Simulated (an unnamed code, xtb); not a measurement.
CFMgO: which of two structures lies lower

We compare a, a doublet given by its coordinates, with b, `F[C]1[O][Mg]1`, a doublet. Both are isolated molecules in the gas phase, relaxed with r2SCAN-D4/def2-SVP.

a (Å):

```xyz
4

C    -0.1126   -0.1420   -0.9413
F    -1.1668   -0.9458    1.2469
Mg   -0.5036    0.7087    1.4619
O    -0.2088   -0.9355   -1.7413
```

Close contacts (Å): C1–Mg3 2.58, C1–O4 1.13, F2–Mg3 1.80.

b (Å):

```yaml
atoms:
  - { symbol: C, position_ang: [-1.7342, -2.2716, -1.4825] }
  - { symbol: F, position_ang: [-0.4365, -1.9621, -1.4195] }
  - { symbol: Mg, position_ang: [-3.7984, -2.7329, -1.2951] }
  - { symbol: O, position_ang: [-2.1702, -2.4961, -2.6195] }
```

Problem. Which of the two would you expect CCSD(T)/def2-SVP + ΔMP2/def2-TZVPP electronic energies to favour?

Solution. Structure a; the calculation gives E(b) − E(a) = +152.1 kJ/mol.

How the difference moves with the method:

| level | geometry | E(b) − E(a) (kJ/mol) | departure from the last row (kJ/mol) | job, with rough time for the two |
| --- | --- | --- | --- | --- |
| r2SCAN-D4/def2-SVP | r2SCAN-D4/def2-SVP | +121.8 | −30.3 | optimisation, 66 s |
| HF/def2-SVP | r2SCAN-D4/def2-SVP | +178.1 | +26.1 | part of the CCSD(T) run |
| MP2/def2-SVP | r2SCAN-D4/def2-SVP | +175.6 | +23.5 | part of the CCSD(T) run |
| CCSD(T)/def2-SVP | r2SCAN-D4/def2-SVP | +170.2 | +18.1 | single point |
| CCSD(T)/def2-SVP + ΔMP2/def2-TZVPP | r2SCAN-D4/def2-SVP | +152.1 |  | single point, 12 s |

The levels shown agree on the order. The largest departure from CCSD(T)/def2-SVP + ΔMP2/def2-TZVPP is that of r2SCAN-D4/def2-SVP, 30.3 kJ/mol. Levels run at GFN2-xTB geometries aren't shown. The last row adds to CCSD(T) the change of the MP2 difference between the two basis sets, here −18.1 kJ/mol, a large step that makes the value less sure.

With harmonic frequencies from r2SCAN-D4/def2-SVP (ideal gas, rigid rotor, one conformer each, 600 K, 1 atm): the zero-point term adds +5.0 kJ/mol; ΔH is +151.9 and ΔG +174.4 kJ/mol.

Open shells are spin-unrestricted. The correlated steps freeze 4 core orbitals; the last core shell of Mg is correlated, in a basis made for valence electrons. Run with the unnamed code; the last row on 1 thread of Intel(R) Xeon(R) 6975P-C (Granite Rapids) on a shared host.

Cost: 14 timed runs behind this (inputs of 4 atoms), on one thread of Intel Xeon 6975P-C (Granite Rapids). The machines were shared, so the times are rough. The unnamed code was a development build.
